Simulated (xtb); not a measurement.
xtb input (GFN2-xTB):

```bash
xtb mol.xyz --gfn 2 --sp --chrg 0 --uhf 1
```
mol.xyz:
```
4

W      0.06833537     0.12437509     0.10256563
O      1.30943601    -0.68607671    -0.68606428
O     -0.63794453    -1.05820541     1.06265526
F     -1.15874995     0.52783339    -1.17806493
```

End of the output:

```
         :::::::::::::::::::::::::::::::::::::::::::::::::::::
         ::                     SUMMARY                     ::
         :::::::::::::::::::::::::::::::::::::::::::::::::::::
         :: total energy             -15.284922713027 Eh    ::
         :: gradient norm              0.055243180274 Eh/a0 ::
         :: HOMO-LUMO gap              1.307697280642 eV    ::
         ::.................................................::
         :: SCC energy               -15.336115369780 Eh    ::
         :: -> isotropic ES           -0.066739759197 Eh    ::
         :: -> anisotropic ES          0.002101706670 Eh    ::
         :: -> anisotropic XC          0.001090189059 Eh    ::
         :: -> dispersion             -0.002056304021 Eh    ::
         :: repulsion energy           0.051192656753 Eh    ::
         :: add. restraining           0.000000000000 Eh    ::
         :: total charge              -0.000000000000 e     ::
         :::::::::::::::::::::::::::::::::::::::::::::::::::::

           -------------------------------------------------
          |                Property Printout                |
           -------------------------------------------------

    * Orbital Energies and Occupations

         #    Occupation            Energy/Eh            Energy/eV
      -------------------------------------------------------------
         1        2.0000           -0.9178665             -24.9764
         2        2.0000           -0.7374149             -20.0661
         3        2.0000           -0.7024039             -19.1134
         4        2.0000           -0.5757064             -15.6658
         5        2.0000           -0.5590462             -15.2124
         6        2.0000           -0.5549373             -15.1006
         7        2.0000           -0.5003964             -13.6165
         8        2.0000           -0.4928586             -13.4114
         9        2.0000           -0.4691288             -12.7656
        10        2.0000           -0.4604497             -12.5295
        11        2.0000           -0.4581277             -12.4663
        12        2.0000           -0.4461843             -12.1413
        13        1.0000           -0.3432864              -9.3413 (HOMO)
        14                         -0.2952294              -8.0336 (LUMO)
        15                         -0.2399940              -6.5306
        16                         -0.2102072              -5.7200
        17                         -0.2000551              -5.4438
        18                         -0.1379871              -3.7548
        19                          0.2197544               5.9798
        20                          0.3219308               8.7602
        21                          0.3343264               9.0975
      -------------------------------------------------------------
                  HL-Gap            0.0480570 Eh            1.3077 eV
             Fermi-level           -0.3569966 Eh           -9.7144 eV

     #   Z          covCN         q      C6AA      α(0)
     1  74 W        2.420     1.192   377.631    42.860
     2   8 O        0.830    -0.455    22.832     6.406
     3   8 O        0.830    -0.455    22.832     6.406
     4   9 F        0.760    -0.281    12.114     4.111

 Mol. C6AA /au·bohr⁶  :       1013.854493
Note: The following floating-point exceptions are signalling: IEEE_UNDERFLOW_FLAG IEEE_DENORMAL
normal termination of xtb
 Mol. C8AA /au·bohr⁸  :      90166.572669
 Mol. α(0) /au        :         59.782043

Wiberg/Mayer (AO) data.
largest (>0.10) Wiberg bond orders for each atom

 ---------------------------------------------------------------------------
     #   Z sym  total        # sym  WBO       # sym  WBO       # sym  WBO
 ---------------------------------------------------------------------------
     1  74 W    5.518 --     3 O    2.222     2 O    2.222     4 F    1.074
     2   8 O    2.446 --     1 W    2.222     3 O    0.149
     3   8 O    2.446 --     1 W    2.222     2 O    0.149
     4   9 F    1.222 --     1 W    1.074
 ---------------------------------------------------------------------------

Topologies differ in total number of bonds
Writing topology from bond orders to xtbtopo.mol

molecular dipole:
                 x           y           z       tot (Debye)
 q only:        0.192       1.500       0.534
   full:       -0.512       1.886      -0.169       4.985
molecular quadrupole (traceless):
                xx          xy          yy          xz          yz          zz
 q only:       -1.403       1.521       1.565       1.832       2.614      -0.162
  q+dip:       -1.354       1.058       1.865       0.988       2.008      -0.511
   full:       -1.199       0.906       1.627       1.032       1.770      -0.427

           -------------------------------------------------
          | TOTAL ENERGY              -15.284922713027 Eh   |
          | GRADIENT NORM               0.055243180274 Eh/α |
          | HOMO-LUMO GAP               1.307697280642 eV   |
           -------------------------------------------------

------------------------------------------------------------------------
------------------------------------------------------------------------
 total:
 SCF:
```
